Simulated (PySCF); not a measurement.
Geometry:
| atom | x (Å) | y (Å) | z (Å) |
| --- | --- | --- | --- |
| C1 | 2.852 | -0.395 | -0.539 |
| O2 | 1.453 | -0.227 | -0.679 |
| C3 | 0.730 | -0.497 | 0.409 |
| O4 | 1.193 | -0.870 | 1.459 |
| C5 | -0.704 | -0.288 | 0.196 |
| C6 | -1.746 | -0.436 | 1.074 |
| C7 | -2.921 | -0.099 | 0.348 |
| C8 | -2.497 | 0.228 | -0.911 |
| O9 | -1.165 | 0.117 | -1.010 |
| H10 | 3.099 | -1.438 | -0.290 |
| H11 | 3.248 | 0.252 | 0.257 |
| H12 | 3.292 | -0.121 | -1.505 |
| H13 | -1.653 | -0.751 | 2.110 |
| H14 | -3.947 | -0.096 | 0.707 |
| H15 | -3.019 | 0.548 | -1.810 |

PySCF 2.14 calculation with coordinates at the PBE0-D3(BJ)/def2-SVP level, shieldings: GIAO KT2/pcSseg-1 and B3LYP/pcJ-1 coupling constants (without the spin–dipole term); one computed conformer, no solvent model, one averaged value for each set of equivalent atoms, non-relativistic.

Scale: ¹H vs TMS (reference shieldings calculated alike).

The spectrum was simulated from the full spin Hamiltonian at 400 MHz with 0.6 Hz Lorentzian lines, from shifts rounded to 0.01 ppm and J to 0.1 Hz, couplings under 1 Hz left out.

**Question.** List the maxima of its ¹H spectrum with integrals.

**Answer.** 
```
region  integral (H)    ppm      Hz  height
     1             2  7.283  2913.1      17
     1                7.277  2911.0      17
     1                7.255  2902.0      17
     1                7.245  2898.0      17
     2             1  6.458  2583.1       9
     2                6.452  2581.0       9
     2                6.448  2579.1       9
     2                6.442  2577.0       8
     3             3  3.780  1512.0     100
```

**Question.** Summarise it as multiplets with assignments.

**Answer.** ¹H NMR (400 MHz, computed): δ 7.28 (d, J = 2.1 Hz, 1H, H15), 7.25 (d, J = 4.0 Hz, 1H, H13), 6.45 (dd, J = 4.0, 2.1 Hz, 1H, H14), 3.78 (s, 3H, H10/H11/H12). These are first-order names; overlap and second-order distortion can hide them in the list.

Splittings below 1 Hz are ignored in the labels, and close J values are merged. Unscaled 3J(H,H) at this level run about 10 % above measured values.

Wall time of the runs with 15 atoms in the input: KT2/pcSseg-1 NMR shielding, 36 s; B3LYP/pcJ-1 indirect spin-spin coupling, 56 s. They ran on one thread (processor not recorded). This isn't a like-for-like benchmark.
